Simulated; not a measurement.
Reaction (ligand exchange at the Si–C bond): `C[SiH2]C#N` + ethanol → `CCO[SiH2]C` + `C#N`

Program: an electronic-structure code. Geometries: PBE0-D4/def2-TZVP. ΔE: electronic, gas phase. CCSD(T)/CBS is the MP2 limit (def2-TZVPP, def2-QZVPP) plus CCSD(T) − MP2 in def2-TZVPP, frozen cores. This one scheme is used for every species. Functionals use def2-TZVPP. One conformer a species, not always the lowest.

```
        level  ΔE (kJ/mol)
         PBE0        -37.8
MP2/CBS(def2)        -49.2
```

(1) What does CCSD(T)/CBS give? (An estimate is asked.)

Largest T1 diagnostic among the species: 0.014.

## Answers

(1) Computed: -48.7 kJ/mol. The listed levels differ from it by 10.9, -0.5 kJ/mol.

From PBE to PBE0 (25 % exact exchange), in def2-TZVPP and without D4, ΔE moves by −3.1 kJ/mol. The D4 term adds −5.9 kJ/mol with B3LYP and −3.5 kJ/mol with PBE0; it sums over pairs of atoms, weighted by their polarisabilities, and B3LYP, whose exchange is more repulsive, gets the larger term.

B3LYP here is the variant with VWN-RPA as its local correlation; programs differ in this.

CCSD(T)/CBS has its own doubt, a few kJ/mol and more with outer-core shells, so smaller differences from it don't rank the levels.

Wall-clock times of runs on species here: PBE0-D4/def2-TZVP vibrational analysis (3 runs), 3.6 to 89 s each. They ran on 2 threads of AMD EPYC 7R13 (where recorded). Some shared hosts; development build.
